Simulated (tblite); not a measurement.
C4H4FOP.
Bonds: C1–C2, C2–C3 (aromatic), C3–O4 (aromatic), O4–C5 (aromatic), C5–F6, C5–P7 (aromatic), C2–P7 (aromatic). Hydrogens: H8, H9, H10 on C1; H11 on C3.

Computed with GFN2-xTB (tblite), gas phase: Langevin dynamics at 600 K from the optimised GFN2-xTB geometry, time step 0.5 fs, friction 0.01 fs⁻¹, 2000 steps.

Start geometry:
```
atom  x, y, z in Å
C1     -1.751   -0.333    0.339
C2     -0.276   -0.169    0.200
C3      0.362    1.014    0.026
O4      1.701    0.949   -0.078
C5      2.095   -0.317    0.020
F6      3.413   -0.483   -0.072
P7      0.897   -1.517    0.242
H8     -2.137   -0.977   -0.450
H9     -2.247    0.633    0.281
H10    -1.992   -0.798    1.293
H11    -0.059    2.000   -0.041
```

The statistics below take the 31 frames saved every 25 fs from 250 to 1000 fs; their kinetic temperature (all 3N coordinates) averages 606 K.

Problem. How do the bond lengths spread?

Solution. 
| bond | start (Å) | mean (Å) | standard deviation (Å) | shortest (Å) | longest (Å) |
| --- | --- | --- | --- | --- | --- |
| C1–C2 | 1.491 | 1.498 | 0.037 | 1.446 | 1.593 |
| C2–C3 | 1.355 | 1.366 | 0.031 | 1.307 | 1.429 |
| C3–O4 | 1.344 | 1.350 | 0.026 | 1.308 | 1.414 |
| O4–C5 | 1.329 | 1.340 | 0.041 | 1.263 | 1.425 |
| C5–F6 | 1.332 | 1.332 | 0.048 | 1.255 | 1.415 |
| C5–P7 | 1.711 | 1.732 | 0.044 | 1.648 | 1.834 |
| C2–P7 | 1.787 | 1.793 | 0.051 | 1.692 | 1.916 |
| C1–H8 | 1.089 | 1.094 | 0.046 | 1.026 | 1.201 |
| C1–H9 | 1.087 | 1.105 | 0.058 | 1.002 | 1.247 |
| C1–H10 | 1.089 | 1.101 | 0.032 | 1.014 | 1.159 |
| C3–H11 | 1.075 | 1.081 | 0.038 | 1.012 | 1.146 |

Problem. Give the same statistics for bond angles, one of each kind among heavy atoms.

Solution. 
```
   angle  start (°)  mean (°)  standard deviation (°)  smallest (°)  largest (°)
C1–C2–C3      125.0     123.7                     4.4         113.6        133.0
C1–C2–P7      124.3     124.8                     4.2         116.7        135.7
C3–C2–P7      110.6     110.5                     2.5         104.2        117.1
C2–C3–O4      115.9     115.3                     3.8         106.8        122.4
C3–O4–C5      109.6     110.5                     4.6         102.4        119.4
O4–C5–F6      114.0     114.8                     5.1         103.4        124.7
O4–C5–P7      118.0     116.5                     4.2         106.4        121.5
F6–C5–P7      127.9     127.0                     6.8         110.2        140.4
C2–P7–C5       85.8      86.2                     2.0          83.2         91.4
```

Problem. How far does each atom move about its mean position (frames aligned on the start, all atoms weighted alike), and what rms force does it feel?

Solution. 
```json
{"atom": "C1", "rms displacement (Å)": "0.07", "rms force (eV/Å)": "2.66"}
{"atom": "C2", "rms displacement (Å)": "0.14", "rms force (eV/Å)": "2.25"}
{"atom": "C3", "rms displacement (Å)": "0.22", "rms force (eV/Å)": "2.31"}
{"atom": "O4", "rms displacement (Å)": "0.22", "rms force (eV/Å)": "2.17"}
{"atom": "C5", "rms displacement (Å)": "0.14", "rms force (eV/Å)": "2.98"}
{"atom": "F6", "rms displacement (Å)": "0.23", "rms force (eV/Å)": "1.79"}
{"atom": "P7", "rms displacement (Å)": "0.34", "rms force (eV/Å)": "1.70"}
{"atom": "H8", "rms displacement (Å)": "0.89", "rms force (eV/Å)": "1.50"}
{"atom": "H9", "rms displacement (Å)": "0.98", "rms force (eV/Å)": "1.80"}
{"atom": "H10", "rms displacement (Å)": "0.97", "rms force (eV/Å)": "1.25"}
{"atom": "H11", "rms displacement (Å)": "0.42", "rms force (eV/Å)": "1.36"}
```

The displacements run from 0.07 to 0.98 Å.

Problem. How widely does the potential energy scatter, against a harmonic estimate?

Solution. Mean 0.73 eV above the start, standard deviation 0.161 eV, range 0.45 to 0.96 eV. For 27 classical harmonic modes at 600 K the canonical values are 27kT/2 = 0.70 eV and kT·√(27/2) = 0.190 eV.

The run is classical and short, so these are rough statistics of one trajectory.

What follows is the cost of the whole dynamics run. Hardware: AMD EPYC 7R13, one thread, no GPU (shared host). Cost: 9.3 s, 0.19 GiB resident at most.
